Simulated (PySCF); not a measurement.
## Structure elucidation problem

The spectra below were simulated for a compound C$_{8}$H$_{7}$ClO$_{2}$.

1H NMR (600 MHz, computed): δ 7.38 (m, 1H), 7.17 (m, 1H), 6.07 (br s, 1H), 4.03 (m, 1H), 3.32 (m, 1H), 2.32 (m, 1H), 2.25 (m, 1H).

13C{1H} NMR (computed): δ 180.3, 168.0, 155.9, 149.9, 145.7, 77.5, 64.2, 54.4.

- GIAO PBE0/pcSseg-1 shieldings
- GFN2-xTB structure
- code: PySCF
- a single conformation, non-relativistic, no solvent model

Scale: 1H (σ = 31.72 ppm) and 13C (σ = 186.93 ppm) against TMS (reference shieldings calculated alike).

Q: Which candidate is it?
A. C=C1C=CC(=O)C(OC)=C1Cl
B. O=C(Cl)c1cc(C2CC2)co1
C. O=C(O)C1=C(Cl)[C@@H]2C=C[C@H]1C2

A: C. 

Rings plus π bonds: 5 (2 rings in the answer). 8 carbon signals for 8 carbons: no two carbons are equivalent. Carbon types of the structure: 3 × C, 4 × CH, 1 × CH2, leaving 1 H on heteroatoms. δC 180.3: β carbon of a C=C–C=O unit; conjugation with the carbonyl draws π density from the β position. δC 168.0: carboxylic acid carbon; lone-pair donation from the attached heteroatom keeps it upfield of a ketone carbonyl. δC 155.9, 149.9: alkene CH; an sp2 carbon of a C=C bond. δC 145.7: α carbon of a C=C–C=O unit; as expected for a trigonal carbon in a double bond. δC 64.2, 54.4: allylic sp3 CH.

The others: O=C(Cl)c1cc(C2CC2)co1 would give 7 carbon signals, not 8; C=C1C=CC(=O)C(OC)=C1Cl would give 5 signals for carbon-bound and other non-exchanging H, not 6.

OH/NH shifts are gas-phase values; hydrogen bonding in solution moves them, usually downfield. Carbons that carry Cl, above all several Cl atoms, come out too deshielded, partly because spin–orbit coupling is missing. Shifts are as computed. Against solution values, carbons near 30 ppm lie about +3 ppm off and those near 130 ppm about +5 ppm; carbons on Cl a further +6 ppm. Of 1211 compounds with measured shifts, 218 miss one by over three times the rms of a fit or turn the order of signals round; such compounds aren't used in these exercises. Hydrogen bonding in solution deshields acid and N–H amide carbonyl carbons by as much as 10 ppm beyond these values. No couplings were computed; multiplicities are counted from neighbouring protons, with m where these are inequivalent, close in shift, in a saturated or five-membered ring or joined by F or P, and br s for small geminal =CH2 splittings.

Run times: 3 timed runs behind this (PBE0/pcSseg-1 NMR shielding; inputs of 18 atoms) needed 49 to 54 s of wall time each, on one thread of Arm Neoverse V1 or Arm Neoverse V2 (where recorded). Some hosts were shared, so the times are rough.
